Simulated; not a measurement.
Species: ZnF, net charge 1, singlet state. SMILES: [F][Zn+]
Coordinates optimised at B3LYP-D3(BJ)/def2-TZVP:
```xyz
2

Zn     0.0000     0.0000    -0.3980
F      0.0000     0.0000     1.3268
```
Charge +1, spin multiplicity 1.

Wanted: vertical electron affinity to the doublet, in eV. Conventions: open shells spin-unrestricted; spin-orbit terms left out; non-relativistic; six Cartesian d functions in 6-31G* and its kin unless marked 5d; each state is the SCF solution reached for its charge and spin. First-principles rows: single points at B3LYP-D3(BJ) geometries. The spin state of an ion or metal species was assumed, not searched.

| species | coefficient | E at B3LYP/6-31G*, Eh | E at wB97M-V/def2-TZVPD, Eh |
|---|---|---|---|
| charge 0, doublet | -1 | -1878.93336 | -1879.15316 |
| charge 1, singlet | +1 | -1878.60368 | -1878.81456 |

 1 Eh = 27.2114 eV.

### Question
Compute it at each level from the table.

### Answer

- B3LYP/6-31G*: the sum of coefficient times E is 0.32968 Eh, or 8.971 eV. Result: 8.97 eV.
- wB97M-V/def2-TZVPD: the sum of coefficient times E is 0.33860 Eh, or 9.214 eV. Result: 9.21 eV.
